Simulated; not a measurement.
Cost against result

Saddle point of CH₅AlBrCl, closed shell (CH₄AlCl ([CH3][AlH][Cl]) + HBr → CH₃AlBrCl ([CH3][Al]([Cl])[Br]) + H₂; bonds formed: H2–H5; dative contacts that become bonds: Al1–Br6; bonds broken: Al1–H2, H5–Br6), PBE0-D4/def2-TZVP structure:

Al1  (0.107, -0.511, 0.481)
H2  (0.464, -1.856, -0.359)
C3  (-1.143, 0.803, -0.195)
Cl4  (0.561, -0.672, 2.529)
H5  (1.713, -1.122, -0.781)
Br6  (2.496, 0.154, -0.703)
H7  (-0.902, 1.799, 0.186)
H8  (-1.135, 0.841, -1.286)
H9  (-2.161, 0.565, 0.128)
(Å)

Barriers are electronic and count from the start structure reached by relaxing down the imaginary mode.

Computed with an electronic-structure code (basis: as named in each row); correlated methods freeze the cores. Filled d shells of the heavier atoms are correlated. The def2 sets are not built for correlating such inner shells, so the correlated values are less sure here. B3LYP uses VWN-RPA correlation. Extrapolation: Hartree–Fock as exp(−7.88 √X), correlation as X^−2.97.

Times are rough, for one single point on 8 threads of a shared host (Intel Xeon Platinum 8488C).

The estimate by CCSD(T) at an estimated basis limit (MP2 extrapolated from triple and quadruple zeta, plus CCSD(T) − MP2 in triple zeta) is 24.1 kJ/mol.

```csv
method,basis,time (s),barrier (kJ/mol),method less estimate
HF,STO-3G,under 1,92.8,68.7
PBE-D4,STO-3G,under 1,38.8,14.7
SPW92,def2-SVP,under 1,-4.0,-28.1
PBE-D4,def2-SVP,under 1,5.6,-18.5
B3LYP-D4,6-31G,under 1,34.8,10.8
PBE0-D4,def2-SVP,under 1,13.9,-10.2
SPW92,def2-TZVPP,under 1,-3.4,-27.5
PBE-D4,def2-TZVPP,1,5.0,-19.1
BLYP-D4,def2-TZVPP,1,11.8,-12.2
B3LYP-D4,def2-TZVPP,2,16.7,-7.4
BHLYP-D4,def2-TZVPP,2,25.2,1.1
PBE0-D4,def2-TZVPP,2,12.0,-12.1
r2SCAN-D4,def2-TZVPP,2,8.0,-16.1
CAM-B3LYP-D4,def2-TZVPP,2,21.0,-3.1
wB97M-V,def2-SVP,2,23.0,-1.1
r2SCAN0-D4,def2-TZVPP,2,13.6,-10.5
RPA on PBE,def2-TZVPP,2,25.7,1.6
CCSD(T),def2-SVP,3,27.6,3.6
PBE-QIDH,def2-TZVPP,3,18.4,-5.7
B2PLYP,def2-TZVPP,3,19.3,-4.7
wB97X-V,def2-TZVPP,4,23.7,-0.4
B97M-V,def2-TZVPP,4,18.5,-5.5
wB97M-V,def2-TZVPP,4,22.8,-1.3
MP2,def2-QZVPP,11,21.7,-2.3
CCSD(T),def2-TZVPP,44,23.3,-0.7
```

All methods are single points on the PBE0-D4 structures; a negative value means that the method puts the saddle structure below the start.

The T1 diagnostic stays at or below 0.009.

Labels in which every atom is bracketed show which atoms are joined, not bond orders.
